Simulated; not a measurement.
Final energies of TlCl in kcal/mol relative to the state "singlet", each level at its own relaxed geometry (unnamed code in def2-TZVP with def2 ECPs; correlated levels with the program's default frozen cores; open shells unrestricted; singlets unrestricted at PBE, unrestricted at r2SCAN, unrestricted at B3LYP (VWN5), unrestricted at PBE0, unrestricted at CCSD(T)). Multiplicity 5 is not shown (unconverged, doubtful, dissociated or too high). These are local relaxations, not a global search.

The multiplicity alone is fixed; the levels may sit in different spatial states of the open shells.

CCSD(T) started from a stationary point reached with PBE0/def2-TZVP with def2 ECPs, and so inherits that basin.

The structure taken as zero, at frozen-core CCSD(T)/def2-TZVP with def2 ECPs:

```xyz
2

Tl    -0.7705    -0.6732    -0.7269
Cl     0.7705     0.6732     0.7269
```
Charge 0, spin multiplicity 1.

```tsv
state	ends at CCSD(T) as	PBE	r2SCAN	B3LYP (VWN5)	PBE0	CCSD(T)
singlet	bonds of the start (C∞v)	0.0	0.0	0.0	0.0	0.0
triplet	bonds of the start (C∞v)	95.0	93.5	94.9	93.7	[?]
```

Task: Estimate the withheld CCSD(T) energies.

Result: 
- triplet, CCSD(T): 95.5

Frozen orbitals beyond the core potentials: 9. Spin–orbit coupling is left out, which matters for heavy atoms.
